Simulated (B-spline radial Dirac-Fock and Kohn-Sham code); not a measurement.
## How the binding energies of Pu³⁸⁺ add up

System: Pu³⁸⁺, [Kr] 4d10 4f10; nuclear rms radius 5.8948 fm (A = 244).

Input of the calculation (task.json; shells as n, l, electrons):

```json
{"items": [{
  "Z": 94,
  "q": 38,
  "cfg": [[1, 0, 2], [2, 0, 2], [2, 1, 6], [3, 0, 2], [3, 1, 6], [3, 2, 10], [4, 0, 2], [4, 1, 6], [4, 2, 10], [4, 3, 10]],
  "A": 244,
  "rrms": 5.8948,
  "do": ["binding"]
}]}
```

Command: `python xray_run.py task.json out`

Level of theory: Dirac-Fock (average of configuration) total-energy differences with a finite nucleus, the Breit interaction including its frequency dependence, and self-energy and vacuum-polarisation corrections; a radial finite-basis atomic code. The model has no electron correlation. Energies are counted from the vacuum level.

All terms are in eV, carry their sign (relaxation lowers the binding energy) and add up to the binding energy; ⟨r⟩ is the mean radius of the orbital in the initial state.

```
subshell  −ε (Koopmans)  relaxation    Gaunt  retardation  self-energy  vacuum polarisation  binding energy  ⟨r⟩ (bohr)
       K       124086.7      -84.37  -572.30        55.34      -372.81                96.01        123208.5       0.013
      L1        24676.4      -42.67   -71.09         5.60       -61.94                15.42         24521.7       0.055
      L2        23839.3      -48.44  -119.40        11.27        -6.16                 1.97         23678.5       0.044
      L3        19570.2      -42.16   -75.16        18.07        -5.81                -0.43         19464.7       0.055
      M1         7358.5      -17.50   -14.94         1.23       -14.70                 3.65          7316.2       0.142
      M2         6979.2      -18.95   -24.61         1.94        -1.90                 0.53          6936.2       0.133
      M3         5973.8      -15.99   -15.23         3.80        -1.63                -0.12          5944.6       0.152
      M4         5381.9      -19.21   -11.42         1.17         0.82                -0.14          5353.1       0.131
      M5         5181.5      -18.21    -8.26         1.27         0.32                -0.13          5156.5       0.136
      N1         2861.9       -3.62    -4.24         0.40        -4.20                 1.05          2851.3       0.302
      N2         2688.1       -3.81    -6.73         0.56        -0.53                 0.15          2677.7       0.299
      N3         2403.1       -2.89    -4.04         1.09        -0.46                -0.04          2396.7       0.331
      N4         2126.5       -3.23    -2.72         0.30         0.21                -0.04          2121.0       0.323
      N5         2072.4       -2.93    -1.89         0.34         0.07                -0.03          2067.9       0.332
    N6,7         1716.9       -3.58    -0.53         0.06         0.15                -0.03          1713.0       0.314
```

For the deepest level, K (1s), the Breit terms make up -0.420 % of the binding energy, QED -0.225 % and orbital relaxation -0.068 %.

Spin-orbit splittings: 2p 4213.8 eV, 3p 991.7 eV, 3d 196.6 eV, 4p 281.0 eV, 4d 53.11 eV.

Going to the tabulated ground configuration of the next ion removes an electron from N6,7 (4f), computed at 1713.0 eV. NIST lists 1660 ± 80 eV as the ionisation energy of this species (theoretical), -52.98 eV from the computed value, within the stated uncertainty.
